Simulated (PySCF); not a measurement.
**Identify the compound**

The spectra below were simulated for a compound C2H7F3OSi2.

1H NMR (300 MHz, computed): δ 5.46 (t, 2H), 4.18 (m, 2H), 3.69 (s, 3H).

13C{1H} NMR (computed): δ 141.8 (C), 56.2 (CH3).

Theory: NMR shieldings at PBE0/pcSseg-1/GIAO, GFN2-xTB structure, in PySCF 2.14 (no solvent model, one averaged value for each set of equivalent atoms, relativity neglected, one conformer).

Scale: 1H (σ = 31.72 ppm), 13C (σ = 186.93 ppm) vs TMS (reference shieldings calculated alike).

Which of these isomers gave the spectra?
A. F[Si](F)(F)OCC[SiH3]
B. FC(F)(F)[SiH2]OC[SiH3]
C. FC(F)(F)CO[SiH2][SiH3]
D. CO[SiH2][SiH2]C(F)(F)F

## Answers

D. 

Rings plus π bonds: 0. 2 carbon signals for 2 carbons: no two carbons are equivalent. Carbon types of the structure: 1 × C, 1 × CH3, leaving 4 H on heteroatoms. δC 141.8: CF3 carbon; 3 electronegative neighbours deshield it. δC 56.2: methyl carbon bonded to O; pulled downfield by the heteroatom. δH 5.46: hydrogen on a silicon bonded to O, Si. δH 4.18: hydrogen on a silicon bonded to C, Si. δH 3.69: hydrogen on a methyl carbon bonded to O; its carbon carries O, hence the downfield position.

The others: F[Si](F)(F)OCC[SiH3] has carbons computed at 67.0, 15.6, with a different DEPT pattern; FC(F)(F)CO[SiH2][SiH3] has carbons computed at 134.2, 69.4, with a different DEPT pattern; FC(F)(F)[SiH2]OC[SiH3] has carbons computed at 136.9, 54.7, with a different DEPT pattern.

Splittings by 19F in the carbon and heteronuclear signals aren't shown, as no couplings were computed. Shifts are as computed. Against solution values, carbons near 30 ppm lie about +3 ppm off and those near 130 ppm about +5 ppm. Of 1211 compounds with measured shifts, 218 miss one by over three times the rms of a fit or turn the order of signals round; such compounds aren't used in these exercises. No couplings were computed; multiplicities are counted from neighbouring protons, with m where these are inequivalent, close in shift, in a saturated or five-membered ring or joined by F or P, and br s for small geminal =CH2 splittings.

Run times: 4 timed runs behind this (PBE0/pcSseg-1 NMR shielding; inputs of 15 atoms) took 19 to 48 s of wall time each, on one thread of various Arm Neoverse and Intel Xeon processors. The hosts were shared with other jobs, which can slow a run.
